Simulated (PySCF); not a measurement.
Input for PySCF:
```python
from pyscf import gto, scf, dft

mol = gto.M(
    atom='''
Si   -0.97872011   -0.33820566    0.07300160
P     1.08651768    0.46699887   -0.09994921
H    -1.19912428   -0.90647755    1.40533045
H    -1.89321088    0.77756588   -0.15450586
H    -1.20661833   -1.38753052   -0.92378867
H     1.70326986   -0.75366158    0.15017985
''',
    basis='6-31g**',
    spin=1,
    verbose=4,
)

mf = dft.UKS(mol)
mf.xc = 'blyp'
mf.kernel()
mf.analyze()
```

Task: What does this run give for the HOMO energy, number of basis functions, total energy, <S^2>?

Result: 
```yaml
HOMO energy: -5.61 eV
number_of_basis_functions: 56
total_energy: -1266.293337 Ry
"<S^2>": 0.753
```

These values belong to the state on which the SCF converged, which isn't shown to be the lowest.
